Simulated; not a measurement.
mer-V(acnac)3 (C₁₅H₂₄N₃O₃V), 46 atoms. Hardware: 2 threads of AMD EPYC 7R13 on a shared host and a share (18 GiB) of an NVIDIA H100 80GB HBM3.

Correlated methods freeze 26 core orbitals; core or outer-core shells of V are correlated, in sets that lack core-valence functions. Single mean-field runs in def2-SVP, def2-TZVP are fitted with def2-universal-jkfit.

Task: How many basis functions does each of these runs have, and roughly what does it cost? BLYP-D4/def2-TZVP, charge 0 triplet, energy, from earlier orbitals; PBE-D4/def2-SVP, charge 0 triplet, relaxation, 19 steps; HF/STO-3G, charge 0 triplet, energy; PBE-D4/def2-SVP, charge 0 triplet, energy with a search over starts; r2SCAN-D4/def2-TZVP, charge 0 triplet, energy, from earlier orbitals; PBE-D4/def2-TZVP, charge 0 triplet, energy and forces, from earlier orbitals; MP2/def2-SVP, charge 0 triplet, energy, from earlier orbitals; RPA@PBE/def2-SVP, charge 0 triplet, energy, from earlier orbitals; PBE0-D4/def2-SVP, charge 0 triplet, energy, from earlier orbitals; PBE-D4/def2-SVP, charge 0 triplet, energy, from earlier orbitals; PBE0-D4/def2-TZVP, charge 0 triplet, energy, from earlier orbitals.

Result: Other jobs shared the machine, so times can vary by a factor of up to 3.

```tsv
run	functions	fitting or Cholesky vectors	wall time	peak host memory (GiB)
HF/STO-3G, charge 0 triplet, energy	147	2122	2.8 s	0.82
PBE-D4/def2-SVP, charge 0 triplet, energy, from earlier orbitals	445	2283	5.5 s	1
PBE0-D4/def2-SVP, charge 0 triplet, energy, from earlier orbitals	445	2283	7 s	1.1
MP2/def2-SVP, charge 0 triplet, energy, from earlier orbitals	445	4619	8.5 s	1.1
RPA@PBE/def2-SVP, charge 0 triplet, energy, from earlier orbitals	445	4619	10 s	2.6
BLYP-D4/def2-TZVP, charge 0 triplet, energy, from earlier orbitals	840	2283	10 s	1.5
PBE-D4/def2-TZVP, charge 0 triplet, energy and forces, from earlier orbitals	840	2283	12 s	1.3
PBE0-D4/def2-TZVP, charge 0 triplet, energy, from earlier orbitals	840	2283	12 s	1.5
PBE-D4/def2-SVP, charge 0 triplet, energy with a search over starts	445	2283	15 s	1.1
r2SCAN-D4/def2-TZVP, charge 0 triplet, energy, from earlier orbitals	840	2283	15 s	1.8
PBE-D4/def2-SVP, charge 0 triplet, relaxation, 19 steps	445	2283	1.8 min	0.95
```
